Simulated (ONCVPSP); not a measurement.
## Scattering properties, ONCV potential for tungsten (W)

| Quantity | Value |
| --- | --- |
| Element | W |
| Generator | ONCVPSP 4.0.1 |
| Type | optimised norm-conserving Vanderbilt (ONCV) |
| Functional | PBE |
| Relativity | scalar-relativistic |
| Frozen core | [Kr] 4d10 4f14 |
| Valence charge | 14 |
| Reference configuration | 5s2 5p6 5d4 (charge +2) |
| Partial waves | 5s: rc 1.15 bohr, ncon 3, nbas 8, qcut 6.1 1/bohr, 1 projector; 5p: rc 1.80 bohr, ncon 3, nbas 7, qcut 8.4 1/bohr, 2 projectors, debl 3.2 Ha; 5d: rc 2.65 bohr, ncon 4, nbas 8, qcut 5.6 1/bohr, 2 projectors, debl 3.9 Ha |
| Local potential | polynomial inside 1.05 bohr (lpopt 5, dvloc0 3 Ha) |
| Core correction | none |

The phase is arctan(r·R′/R) of the radial function R(r), unwrapped; energies in Ha, scanned from -5 to 5 Ha. A pole is an energy at which the radial function vanishes at the test radius. The pseudo phase is shifted by a multiple of π to meet the all-electron one at the reference energy, and phase errors are pseudo minus all-electron; the curves can meet again beyond the range given. Levels narrower than the energy grid can be missing from the lists of poles.

| channel | radius (bohr) | reference energy (Ha) | poles, all-electron | poles, pseudo | unbroken range about the reference energy with phases within 0.05 rad | phase error 1 Ha above the reference energy (rad) |
| --- | --- | --- | --- | --- | --- | --- |
| s | 1.17 | -3.50 | 0.89 | -1.82, 1.66 | below -2.1 | -0.014 |
| p | 1.83 | -2.18 | -1.60 | -1.60 | the whole range | -0.000 |
| d | 2.70 | -0.73 | -0.49, 2.54 | -0.49, 2.54 | below 0.5 | +0.018 |

Note: ghosts flagged at negative energy: s at -45.6 eV; no localised positive-energy state flagged. A true bound ghost makes a file unfit for plane-wave use.

Phases in the s channel:

| E (Ha) | all-electron | pseudo |
| --- | --- | --- |
| -4.96 | -0.456 | -0.488 |
| -4.72 | -0.620 | -0.642 |
| -4.48 | -0.761 | -0.774 |
| -4.24 | -0.880 | -0.887 |
| -4.00 | -0.978 | -0.981 |
| -3.76 | -1.060 | -1.060 |
| -3.52 | -1.128 | -1.128 |
| -3.28 | -1.185 | -1.186 |
| -3.04 | -1.234 | -1.236 |
| -2.80 | -1.276 | -1.281 |
| -2.56 | -1.312 | -1.324 |
| -2.32 | -1.344 | -1.367 |
| -2.08 | -1.372 | -1.420 |
| -1.84 | -1.397 | -1.544 |
| -1.60 | -1.419 | -4.194 |
| -1.36 | -1.439 | -4.473 |
| -1.12 | -1.458 | -4.529 |
| -0.88 | -1.475 | -4.560 |
| -0.64 | -1.491 | -4.584 |
| -0.40 | -1.505 | -4.603 |
| -0.16 | -1.519 | -4.620 |
| 0.08 | -1.532 | -4.636 |
| 0.32 | -1.544 | -4.649 |
| 0.56 | -1.556 | -4.662 |
| 0.80 | -1.567 | -4.674 |
| 1.04 | -1.577 | -4.686 |
| 1.28 | -1.587 | -4.696 |
| 1.52 | -1.598 | -4.707 |
| 1.76 | -1.607 | -4.717 |
| 2.00 | -1.617 | -4.726 |
| 2.24 | -1.627 | -4.736 |
| 2.48 | -1.636 | -4.745 |
| 2.72 | -1.645 | -4.755 |
| 2.96 | -1.655 | -4.764 |
| 3.20 | -1.664 | -4.773 |
| 3.44 | -1.674 | -4.782 |
| 3.68 | -1.684 | -4.792 |
| 3.92 | -1.694 | -4.801 |
| 4.16 | -1.704 | -4.811 |
| 4.40 | -1.715 | -4.821 |
| 4.64 | -1.726 | -4.832 |
| 4.88 | -1.738 | -4.843 |

Run time: the ONCVPSP run behind this took 3.4 s of wall time on one thread (processor not recorded).
